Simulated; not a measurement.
Reaction (redistribution): `C=N[SiH](N)Cl` + `B[SiH2]Br` → `B[SiH](N)Cl` + `C=N[SiH2]Br`

Gas-phase electronic energies from the program, PBE0-D4/def2-TZVP geometries. CCSD(T)/CBS is the MP2 limit (def2-TZVPP, def2-QZVPP) plus CCSD(T) − MP2 in def2-TZVPP, frozen cores. Functionals use def2-TZVPP. For Br outer-core shells are correlated without core-valence functions, which leaves a few kJ/mol of doubt a bond. Scalar relativity is left out up to krypton. Each species was taken in one conformer, which may not be the lowest. Close contacts that the SMILES don't draw, and that count in the energies: Cl···B 2.18 Å in `B[SiH](N)Cl`.

CCSD(T)/CBS gives +19.7 kJ/mol.

(1) Another level gave +20.9 kJ/mol. Which?
A. HF/def2-TZVPP
B. PBE-D4/def2-TZVPP
C. BLYP/def2-TZVPP
D. CAM-B3LYP/def2-TZVPP

(2) What do rigid-rotor, harmonic-oscillator terms from PBE0-D4/def2-TZVP frequencies (298.15 K, 1 bar) make of the CCSD(T)/CBS value? (Estimate.)

Largest T1 diagnostic among the species: 0.012.

Answers

(1) D. CAM-B3LYP 20.9, BLYP 9.8, PBE-D4 -3.8, HF/def2-TZVPP 59.5 kJ/mol.

(2) The program gave: ΔZPE = +5.2 kJ/mol, ΔH = +22.7 kJ/mol, ΔS = -19 J/(mol·K), ΔG = +28.3 kJ/mol.

At CCSD(T), def2-SVP lies −4.0 kJ/mol from the extrapolated value and def2-TZVPP −0.6 kJ/mol. Leaving LDA and LC-ωPBE aside and taking each functional with its dispersion term where it has one, the values, not all of them listed here, spread over 34.5 kJ/mol, from PBE-D4 to BHLYP-D4. LDA lies −13.1 kJ/mol from PBE without D4. From BLYP to BHLYP (50 % exact exchange), in def2-TZVPP and without D4, ΔE moves by +21.0 kJ/mol.

CCSD(T)/CBS has its own doubt, a few kJ/mol and more with outer-core shells, so smaller differences from it don't rank the levels.

Wall-clock times of runs on species here (7 to 10 atoms): PBE-D4/def2-TZVPP single point (4 runs), 1.6 to 2.4 s each; BHLYP-D4/def2-TZVPP single point (4 runs), 1.9 to 2.9 s each; CCSD(T)/def2-SVP single point (4 runs), 2.2 to 3.9 s each; MP2/def2-QZVPP single point (4 runs), 11 to 20 s each; PBE0-D4/def2-TZVP relaxation (4 runs), 18 to 68 s each; PBE0-D4/def2-TZVP vibrational analysis (4 runs), 72 s to 2.2 min each. They ran on 2 to 4 threads of AMD EPYC 9B14 or Arm Neoverse V2. The hosts were shared, so the times are rough. The program was a development build.
